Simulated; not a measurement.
Starting geometry of a relaxation: S2Si3, start arrangement: trigonal bipyramid, atoms in the order Si-S-S-Si-Si.

```xyz
5

Si     1.2281     0.0000     0.0000
S     -0.6140     1.0636     0.0000
S     -0.6140    -1.0636     0.0000
Si     0.0000     0.0000     1.7442
Si     0.0000     0.0000    -1.7442
```
Charge 0, spin multiplicity 1.

Level of theory: PBE-D3(BJ)/def2-TZVP, restricted.

After 8 energy evaluations the energy has fallen by 121.8 kcal/mol and the atoms rearrange to a network that is three-dimensional, 6 bonds (2 S with 3 neighbours, 3 Si with 2 neighbours). Against the start: No longer counted as bonds: S2–S3 (2.13 → 3.07 Å). Si1–Si4 and Si1–Si5 (both 2.13 → 2.48 Å) stay within bonding distance, but each lies across a four-ring with two S bridges and is not counted, at the start or at the end. The end point (C2v): minimum.

Final geometry:
```xyz
5

Si     1.4796     0.0000     0.0000
S     -0.3837     1.5335     0.0000
S     -0.3837    -1.5335     0.0000
Si    -0.3561     0.0000     1.6642
Si    -0.3561     0.0000    -1.6642
```

The multiplicity was held at 1; other spin states were not compared, and one may lie lower. Bonds are judged by distance (1.2 times the sum of covalent radii, 1.32 for bridging hydrogen, 1.5 where pieces are held stiffly; atoms across a four-ring of two O, N, S or halogen bridges, and doubly bridged s-block atoms, are not joined).
